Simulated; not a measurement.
A set of 12 reactions (group exchange), with CCSD(T)/CBS values in kJ/mol:

```json
{"reaction": "`[NH2][Ta]([F])(=[S])[Cl]` + CH₄ → `[CH3][Ta]([NH2])(=[S])[Cl]` + H–F", "ΔE": "174.2"}
{"reaction": "`C=[N][AlH][NH2]` + `O=C(O)O[SiH3]` → `[NH2][AlH][C](=O)O[SiH3]` + `C=NO`", "ΔE": "235.6"}
{"reaction": "`CC[Si]O` + `OCCCS` → `O[Si]S` + `CCCCCO`", "ΔE": "-121.8"}
{"reaction": "`[NH2][GaH][AlH2]` + `S[SiH]1C[SiH2]1` → `[AlH2][C@H]1[SiH2][Si@@H]1S` + `[NH2][GaH2]`", "ΔE": "-25.0"}
{"reaction": "`NCS[SiH3]` + `[AlH3]` → `[AlH2][SiH3]` + `NCS`", "ΔE": "48.4"}
{"reaction": "`O=CNC(F)[SiH3]` + `CB(F)F` → `O=CCB(F)F` + `NC(F)[SiH3]`", "ΔE": "53.2"}
{"reaction": "`Cl[SiH2]Br` + `OBF` → `OB(F)[SiH2]Br` + HCl", "ΔE": "113.8"}
{"reaction": "`CSS[SiH3]` + `C1=CCCCC1` → `CC1=CCCCC1` + `[SiH3]SS`", "ΔE": "-8.7"}
{"reaction": "`O[SiH2]O[SiH2]Cl` + `COC=O` → `O=COC[SiH2]Cl` + `O[SiH2]O`", "ΔE": "136.9"}
{"reaction": "`[NH2][AlH][CH2][GeH3]` + SiH₄ → `[NH2][AlH][SiH3]` + `[CH3][GeH3]`", "ΔE": "4.6"}
{"reaction": "`CSB[TeH]` + `O[SiH](O)S` → `O[Si](O)(S)[TeH]` + `BSC`", "ΔE": "-3.6"}
{"reaction": "`CCOB(Cl)Cl` + `N#CO[SiH3]` → `[SiH3]OB(Cl)Cl` + `CCOC#N`", "ΔE": "-9.9"}
```

Program: an electronic-structure code. Geometries: PBE0-D4/def2-TZVP. ΔE: electronic, gas phase. CBS: MP2 limit from def2 TZ/QZ plus the TZ coupled-cluster correction, frozen cores. This one scheme is used for every species. Functionals use def2-TZVPP. B3LYP here is the variant with VWN-RPA as its local correlation; programs differ in this. def2 core potentials past Kr. For Br, Ga, Ge, Ta, Te outer-core shells are correlated without core-valence functions, which leaves a few kJ/mol of doubt a bond. Scalar relativity is left out up to krypton. Each species was taken in one conformer, which may not be the lowest.

Q: Give the mean, mean absolute and largest difference (level minus CCSD(T)/CBS, kJ/mol) for: PBE-D4, r2SCAN-D4, B3LYP-D4, ωB97X-V, ωB97M-V, PBE, HF/def2-TZVPP, MP2/def2-TZVPP, SCS-MP2/def2-TZVPP, CCSD(T)/def2-TZVPP, HF/def2-QZVPP, SCS-MP2/def2-QZVPP, MP2/CBS(def2), CCSD/CBS(def2). (Best estimate.)

A: Computed: 
| level | mean | mean absolute | largest |
| --- | --- | --- | --- |
| PBE-D4 | -3.9 | 9.9 | -23.3 |
| r2SCAN-D4 | 1.5 | 4.5 | 21.9 |
| B3LYP-D4 | 1.7 | 4.2 | 19.9 |
| ωB97X-V | 1.1 | 3.5 | 19.7 |
| ωB97M-V | 1.4 | 3.5 | 14.3 |
| PBE | -3.3 | 10.7 | -22.1 |
| HF/def2-TZVPP | 10.1 | 11.7 | 49.5 |
| MP2/def2-TZVPP | 2.7 | 5.3 | 13.8 |
| SCS-MP2/def2-TZVPP | 3.3 | 4.6 | 9.7 |
| CCSD(T)/def2-TZVPP | -0.2 | 1.7 | 4.3 |
| HF/def2-QZVPP | 10.4 | 11.8 | 50.2 |
| SCS-MP2/def2-QZVPP | 3.5 | 4.6 | 10.2 |
| MP2/CBS(def2) | 2.9 | 5.9 | 13.8 |
| CCSD/CBS(def2) | 1.2 | 2.0 | 9.0 |

The largest T1 diagnostic in the set is 0.020, for `[NH2][Ta]([F])(=[S])[Cl]` (customary mark 0.02).

CCSD(T)/CBS is a level of theory with its own doubt, and the functionals carry their triple-zeta basis error, so these figures describe this set and don't rank the functionals.

Wall times of runs on species here (2 to 19 atoms): PBE-D4/def2-TZVPP single point (48 runs), 0.2 to 43 s each on 2 to 4 threads, plus one NVIDIA H100 GPU for 4 of the runs; B3LYP-D4/def2-TZVPP single point (48 runs), 0.25 to 35 s each on 2 to 4 threads, plus one NVIDIA H100 GPU for 4 of the runs; B97M-V/def2-TZVPP single point (41 runs), 0.45 to 86 s each on 2 to 4 threads, plus one NVIDIA H100 GPU for 3 of the runs; wB97M-V/def2-TZVPP single point (48 runs), 0.55 to 67 s each on 2 to 4 threads, plus one NVIDIA H100 GPU for 4 of the runs; PBE0-D4/def2-TZVP relaxation (48 runs), 0.65 s to 2 min each on 2 to 4 threads, plus one NVIDIA H100 GPU for 5 of the runs; PBE0-D4/def2-TZVP vibrational analysis (39 runs), 1.2 s to 4.7 min each on 2 to 4 threads, plus one NVIDIA H100 GPU for 2 of the runs. They ran on various AMD EPYC, Arm Neoverse and Intel Xeon processors (where recorded). Some hosts and some GPUs were shared, and the program was a development build.
